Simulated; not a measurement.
Reactions of `[AlH2][CH2][AlH][GeH3]`.

Isolated molecules relaxed with PBE0-D4/def2-TZVP; ΔE leaves out vibrations. CBS: MP2 limit from def2 TZ/QZ plus the TZ coupled-cluster correction, frozen cores. This one scheme is used for every species. DFT in def2-TZVPP. B3LYP here is the variant with VWN-RPA as its local correlation; programs differ in this. def2 core potentials past Kr. For Ge, Te outer-core shells are correlated without core-valence functions, which leaves a few kJ/mol of doubt a bond. Scalar relativity is left out up to krypton. Each species was taken in one conformer, which may not be the lowest.

| reaction | CCSD(T)/CBS(def2) (eV) |
| --- | --- |
| `[AlH2][CH2][AlH][GeH3]` + `CN(C)C` → `CN(C)[CH2][AlH2]` + `[CH3][AlH][GeH3]` | 0.49 |
| `[AlH2][CH2][AlH][GeH3]` + CH₃OH → `C[O][AlH][GeH3]` + `[CH3][AlH2]` | -1.14 |
| `[AlH2][CH2][AlH][GeH3]` + `F[SiH](F)S` → `F[SiH](F)[S][GeH3]` + `[AlH2][CH2][AlH2]` | ? |
| `[AlH2][CH2][AlH][GeH3]` + H–F → `F[CH2][AlH][GeH3]` + `[AlH3]` | 1.61 |
| `[AlH2][CH2][AlH][GeH3]` + CH₃OH → `C[O][AlH2]` + `[CH3][AlH][GeH3]` | -1.14 |
| `[AlH2][CH2][AlH][GeH3]` + `OC[TeH]` → `[GeH3][O]C[TeH]` + `[AlH2][CH2][AlH2]` | ? |
| `[AlH2][CH2][AlH][GeH3]` + H₂ → `[CH3][AlH][GeH3]` + `[AlH3]` | ? |
| `[AlH2][CH2][AlH][GeH3]` + `C=[CH][GeH3]` → `C=[C]([AlH2])[GeH3]` + `[CH3][AlH][GeH3]` | 0.14 |
| `[AlH2][CH2][AlH][GeH3]` + `N[SiH](F)Cl` → `F[SiH](Cl)[NH][GeH3]` + `[AlH2][CH2][AlH2]` | 0.23 |
| `[AlH2][CH2][AlH][GeH3]` + `OCS` → `[AlH2][CH2]OCS` + `[AlH2][GeH3]` | 1.26 |

(1) Fill in the missing values. (Best estimate.)

Largest T1 diagnostic: 0.013, for `C[O][AlH][GeH3]`.

Answers

(1) The program gave: `[AlH2][CH2][AlH][GeH3]` + `F[SiH](F)S` → `F[SiH](F)[S][GeH3]` + `[AlH2][CH2][AlH2]`: -0.21 eV; `[AlH2][CH2][AlH][GeH3]` + `OC[TeH]` → `[GeH3][O]C[TeH]` + `[AlH2][CH2][AlH2]`: +0.16 eV; `[AlH2][CH2][AlH][GeH3]` + H₂ → `[CH3][AlH][GeH3]` + `[AlH3]`: +0.13 eV.

Wall times of runs on species here (2 to 15 atoms): PBE0-D4/def2-TZVPP single point (24 runs), 0.05 to 13 s each; PBE0-D4/def2-TZVP relaxation (24 runs), 0.15 to 95 s each; CCSD(T)/def2-TZVPP single point (24 runs), 0.1 s to 6.8 min each; PBE0-D4/def2-TZVP vibrational analysis (17 runs), 0.15 s to 5.3 min each. They ran on 2 to 4 threads of various Arm Neoverse and Intel Xeon processors (where recorded). Some hosts were shared, and the program was a development build.
